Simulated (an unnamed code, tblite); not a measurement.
Cost and result up the ladder for SiMe2(OiPr)2 (C8H20O2Si) (31 atoms). Total charge 0; singlet. Geometry: r2SCAN-D4/def2-SVP.

```xyz
31

Si    0.5159    0.2944    0.8764
C    -0.1139    0.2651    2.6333
H     0.7182    0.0565    3.3254
H    -0.8662   -0.5279    2.7720
H    -0.5640    1.2252    2.9343
C     1.7612    1.6624    0.6173
H     2.6691    1.4806    1.2156
H     1.3565    2.6462    0.9064
H     2.0629    1.7205   -0.4407
O    -0.7390    0.4373   -0.2220
C    -2.0273    1.0051   -0.0280
C    -2.9311    0.4820   -1.1315
C    -1.9426    2.5261   -0.0209
H    -2.4319    0.6683    0.9500
H    -2.5458    0.7995   -2.1138
H    -3.9584    0.8612   -1.0165
H    -2.9575   -0.6177   -1.1135
H    -1.3085    2.8846    0.8060
H    -1.5037    2.8821   -0.9671
H    -2.9394    2.9802    0.0966
O     1.2321   -1.1767    0.5753
C     1.1403   -1.9600   -0.6121
C     1.8357   -3.2813   -0.3336
C     1.7419   -1.2213   -1.8007
H     0.0693   -2.1500   -0.8270
H     2.9024   -3.1080   -0.1180
H     1.7564   -3.9592   -1.1976
H     1.3859   -3.7720    0.5424
H     1.1803   -0.2959   -2.0038
H     2.7941   -0.9629   -1.5957
H     1.7072   -1.8444   -2.7086
```

The unnamed code on 2 threads of AMD EPYC 7R13 on a shared host and a share (18 GiB) of an NVIDIA H100 80GB HBM3; xTB runs through tblite. Times are rough, summed over both states, and most runs start from the orbitals of an earlier one. PBE0-D4/def2-TZVP serves as the yardstick here, not as an exact answer. The other state is a triplet.

The xTB rows come from tblite. Single mean-field runs in def2-TZVP are fitted with def2-universal-jkfit.

xTB has no spin-polarisation term.

```json
{"level": "GFN2-xTB", "functions": "69", "vertical triplet (eV)": "7.07", "difference from PBE0-D4/def2-TZVP (eV)": "-0.13"}
{"level": "GFN1-xTB", "functions": "89", "vertical triplet (eV)": "7.74", "difference from PBE0-D4/def2-TZVP (eV)": "0.54"}
{"level": "PBE0-D4/def2-TZVP (with forces)", "functions": "467", "wall time": "14 s", "vertical triplet (eV)": "7.20", "difference from PBE0-D4/def2-TZVP (eV)": "0.00"}
{"level": "r2SCAN-D4/def2-TZVP", "functions": "467", "wall time": "16 s", "vertical triplet (eV)": "6.85", "difference from PBE0-D4/def2-TZVP (eV)": "-0.36"}
{"level": "PBE-D4/def2-TZVP (with forces)", "functions": "467", "wall time": "18 s", "vertical triplet (eV)": "6.32", "difference from PBE0-D4/def2-TZVP (eV)": "-0.88"}
```
